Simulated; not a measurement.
The gradient vanishes at this geometry of H5NSi2.

```xyz
8

Si     0.1949     0.4521    -0.2956
N      1.5670    -0.2847     0.4060
Si    -1.9606     0.0390     0.1779
H      0.6959     1.7953    -0.7425
H      1.5503    -1.2185     0.8035
H      2.4772     0.1592     0.4716
H     -1.9775    -1.4760     0.1643
H     -2.5139     0.4249    -1.1790
```
Charge 0, spin multiplicity 1.

**Question.** Minimum or saddle, according to PBE/def2-TZVP, restricted?

**Answer.** Minimum. Harmonic wavenumbers (cm⁻¹): 143, 210, 249, 379, 414, 458, 519, 588, 709, 858, 891, 911, 1527, 2054, 2075, 2134, 3499, 3599. Another start of this set ends 11.3 kcal/mol lower at this level (N1[SiH2][SiH2]1; C2v).
